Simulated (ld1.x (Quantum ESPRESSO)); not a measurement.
## neptunium (Np) RRKJ: all-electron and pseudo phase curves

* Element: neptunium
* Generator: ld1.x (Quantum ESPRESSO) 7.5
* Type: norm-conserving RRKJ (Kleinman–Bylander form)
* Functional: LDA (PZ)
* Relativity: scalar-relativistic
* Frozen core: [Xe] 4f14 5d10
* Valence charge: 15
* Reference configuration: 5f4 6s2 6p6 6d1 7s2 7p0
* Partial waves: 6s (bound): rc 2.40 bohr; 6p (bound): rc 2.20 bohr; 5f (bound): rc 1.00 bohr; 6d (bound): rc 3.20 bohr
* Local potential: the d channel
* Core correction: none
* rho0: 0.02

Occupied shells without a wave of their own: 7s. They enter only through the test configuration that unscreens the potential.

The phase is arctan(r·u′/u) with u = r·R(r), unwrapped; energies in Ry, scanned from -6 to 5 Ry. A pole is an energy at which the radial function vanishes at the test radius. The pseudo phase is shifted by a multiple of π to meet the all-electron one at the reference energy, and phase errors are pseudo minus all-electron; the curves can meet again beyond the range given. Levels narrower than the energy grid can be missing from the lists of poles.

For each channel, where are the poles, and over which energies does the pseudopotential scatter like the atom?

```tsv
channel	radius (bohr)	reference energy (Ry)	poles, all-electron	poles, pseudo	unbroken range about the reference energy with phases within 0.05 rad	phase error 1 Ry above the reference energy (rad)
s	3.49	-3.69	-3.68, 1.15	-3.68, 0.35, 3.25	below -1.0	-0.001
p	3.49	-1.77	-1.70, 2.48	-1.70, 2.20	below 0.1	-0.003
d	3.49	-0.18	0.38, 4.57	0.37, 4.21	below 1.6	-0.005
f	3.49	-0.32	-0.28, 2.77	-0.28, 3.06	below 0.9	+0.022
```

The potential misses its own reference levels by up to 1.3 eV, so it is not fit for use.

Phases in the d channel:

| E (Ry) | all-electron | pseudo |
| --- | --- | --- |
| -6.00 | 1.452 | 1.452 |
| -5.74 | 1.449 | 1.449 |
| -5.48 | 1.446 | 1.446 |
| -5.22 | 1.443 | 1.442 |
| -4.96 | 1.439 | 1.439 |
| -4.70 | 1.435 | 1.435 |
| -4.44 | 1.431 | 1.431 |
| -4.18 | 1.427 | 1.427 |
| -3.92 | 1.421 | 1.421 |
| -3.66 | 1.416 | 1.416 |
| -3.40 | 1.409 | 1.409 |
| -3.14 | 1.402 | 1.402 |
| -2.88 | 1.394 | 1.394 |
| -2.62 | 1.384 | 1.384 |
| -2.36 | 1.372 | 1.372 |
| -2.10 | 1.358 | 1.358 |
| -1.84 | 1.340 | 1.340 |
| -1.58 | 1.316 | 1.316 |
| -1.32 | 1.282 | 1.282 |
| -1.06 | 1.230 | 1.230 |
| -0.80 | 1.134 | 1.133 |
| -0.54 | 0.892 | 0.891 |
| -0.28 | -0.140 | -0.141 |
| -0.02 | -1.239 | -1.239 |
| 0.24 | -1.503 | -1.504 |
| 0.50 | -1.616 | -1.618 |
| 0.76 | -1.691 | -1.696 |
| 1.02 | -1.759 | -1.768 |
| 1.28 | -1.839 | -1.856 |
| 1.54 | -1.958 | -1.996 |
| 1.80 | -2.184 | -2.296 |
| 2.06 | -2.749 | -3.091 |
| 2.32 | -3.713 | -3.984 |
| 2.58 | -4.210 | -4.329 |
| 2.84 | -4.410 | -4.477 |
| 3.10 | -4.513 | -4.559 |
| 3.36 | -4.575 | -4.612 |
| 3.62 | -4.618 | -4.650 |
| 3.88 | -4.651 | -4.680 |
| 4.14 | -4.677 | -4.706 |
| 4.40 | -4.699 | -4.729 |
| 4.66 | -4.719 | -4.751 |
| 4.92 | -4.738 | -4.774 |

Run time: the calculation behind this took 7.9 s (wall time) on one thread (processor not recorded).
